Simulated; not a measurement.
Which is lower?

Two relaxed structures of C$_{2}$H$_{3}$FSi, closed shell (PBE0-D4/def2-TZVP; forces vanish, vibrations not checked).

A:

```tsv
atom	x (Å)	y (Å)	z (Å)
F1	0.9932	-1.7021	1.1407
C2	0.4563	-0.7078	0.4583
C3	0.8914	0.1459	-0.4537
Si4	-0.8709	0.3979	-0.0341
H5	-1.9598	-0.0314	-0.9455
H6	-1.3161	1.5265	0.8197
H7	1.8058	0.3711	-0.9854
```

B:

```xyz
7
angstrom
F 1.8082 -2.2887 1.3031
C 1.0919 -1.3805 0.7865
C 0.4116 -0.5180 0.2959
Si -0.6178 0.7817 -0.4451
H -1.5426 0.1752 -1.4338
H -1.4025 1.4565 0.6175
H 0.2512 1.7738 -1.1242
```

Computed with an electronic-structure code (basis: def2-TZVPP); correlated methods freeze the cores. B3LYP uses VWN-RPA correlation.

**Question.** Which structure is lower at CCSD(T), and by how much? (Judge from chemistry; the value comes from the calculation.)

**Answer.** The calculation gives: A, by 3.43 kcal/mol (electronic energy, against the other). By their contacts, A is C₂H₃FSi (FC1=C[SiH2]1) and B is C₂H₃FSi (FC#C[SiH3]).

**Question.** Do the other methods give the same order? (A judgement: the text doesn't fix the answer.)

**Answer.** The calculation gives: Not all: HF gives the other order.

| method | E(B) − E(A) (kcal/mol) |
| --- | --- |
| PBE-D4 | 8.59 |
| r2SCAN-D4 | 7.62 |
| PBE0-D4 | 8.82 |
| B3LYP-D4 | 3.74 |
| wB97M-V | 6.20 |
| HF | -1.09 |
| MP2 | 3.00 |
| CCSD | 2.86 |
| CCSD(T) | 3.43 |

The T1 diagnostic stays at or below 0.014.

For scale, one of the runs: CCSD(T)/def2-TZVPP, 177 basis functions, launched by `dft run in.yaml --threads 2 --pin off --events-out ev --progress --plain --max-ram 4352MiB`. The run took 38 s on 2 CPU threads of an Arm Neoverse V1 (shared host), with 1.6 GiB of host memory at its peak.
